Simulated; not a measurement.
Results of a calculation; reference values are marked as such.
Th LX, configuration [Ar] 3d10 4s2 4p1 (the NIST ground configuration).

Code: a radial shooting solver on a logarithmic mesh with Libxc functionals. Model: scalar-relativistic Kohn-Sham, LDA (Slater exchange, VWN5 correlation), spin-polarised, spherical densities, finite nucleus; open shells are filled with parallel spins first (spin-orbit coupling, left out, can overturn this in heavy ions); Fermi nuclear charge, rms radius 5.7848 fm.

Energy parts (eV):
total: -640323.03
kinetic: 757030.04
electron-nucleus: -1494037.82
Hartree: 104896.14
exchange-correlation: -8211.39

Orbitals (lengths in bohr, moments of r in powers of bohr; r(90%) holds 90 % of the orbital's charge):
orbital  occ.  eigenvalue (eV)  r(90%)      <r^2>
1s up       1        -113363.5  0.0261  0.0002789
1s down     1        -113361.9  0.0261  0.0002789
2s up       1        -23846.52  0.0923   0.004162
2s down     1        -23845.55  0.0923   0.004162
2p up       3        -20549.73  0.0895   0.003670
2p down     3        -20548.43  0.0895   0.003670
3s up       1        -8403.680   0.220    0.02581
3s down     1        -8402.173   0.220    0.02580
3p up       3        -7472.473   0.228    0.02707
3p down     3        -7470.781   0.228    0.02706
3d up       5        -6671.706   0.212    0.02214
3d down     5        -6670.196   0.212    0.02213
4s up       1        -4145.735   0.418    0.09857
4s down     1        -4138.444   0.418    0.09852
4p up       1        -3793.163   0.438     0.1069
4p down     0        -3785.768   0.438     0.1069

The highest occupied level is 4p up at -3793.2 eV. Spin moment in Bohr magnetons: 1.

Timing: the run behind this took 0.17 s of wall time on one thread (processor not recorded).
